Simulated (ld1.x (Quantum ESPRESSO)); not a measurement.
## Cm (Z = 96): PAW pseudisation with LDA (PZ), scalar-relativistic reference atom.

```json
{
 "Element": "Cm (Z = 96)",
 "Generator": "ld1.x (Quantum ESPRESSO) 7.5",
 "Type": "PAW",
 "Functional": "LDA (PZ)",
 "Relativity": "scalar-relativistic",
 "Frozen core": "[Xe] 4f14 5d10",
 "Valence charge": "18",
 "Reference configuration": "5f8 6s2 6p6 6d0 7s2 7p0",
 "Partial waves": "6s (bound): rcut 2.05, rcutus 2.45 bohr; 7s (bound): rcut 2.05, rcutus 2.45 bohr; 6p (bound): rcut 2.90, rcutus 3.30 bohr; 7p (bound, empty): rcut 2.90, rcutus 3.30 bohr; 6d (bound, empty): rcut 2.00, rcutus 2.12 bohr; 6d channel at 2.05 Ry: rcut 2.00, rcutus 2.12 bohr; 5f (bound): rcut 1.25, rcutus 1.30 bohr; 5f channel at 0.3 Ry: rcut 1.25, rcutus 1.30 bohr",
 "Local potential": "all-electron potential smoothed inside 2.05 bohr (lloc = -2)",
 "Core correction": "a·sin(br)/r model core inside 0.70 bohr",
 "Augmentation charge": "PSQ, inside the norm-conserving radii"
}
```

Poles of the logarithmic derivatives, all-electron (AE) and pseudo (PS). s: poles at -3.9, 0.9 (AE) and -3.9, 0.9, 3.8 (PS) Ry. p: poles at -1.7, 2.2 (AE) and -1.7, 2.1 (PS) Ry. d: poles at 0.4, 4.1 (AE) and 0.4, 4.1 (PS) Ry. f: poles at -0.2, 2.6 (AE) and -0.2, 2.6 (PS) Ry. Test radius 3.60 bohr.

* Configuration tests: test run stopped at test 1 of 9 (negative rho)
* Lowest eigenvalue of the overlap operator: -0.27 (p channel); it is negative, so in a basis up to 400 Ry S is not positive definite and the file is unfit for use
* Density cutoff estimated by the generator: 388 Ry

The ghost test of this file was not conclusive. Its overlap operator is not positive definite in a basis up to 400 Ry (lowest eigenvalue p -0.27), so the file is unfit for use: the generalised eigenproblem breaks down once the basis is large enough, and its test numbers describe a broken file.

The calculation behind this took 3.8 s (wall time) on one thread (processor not recorded).
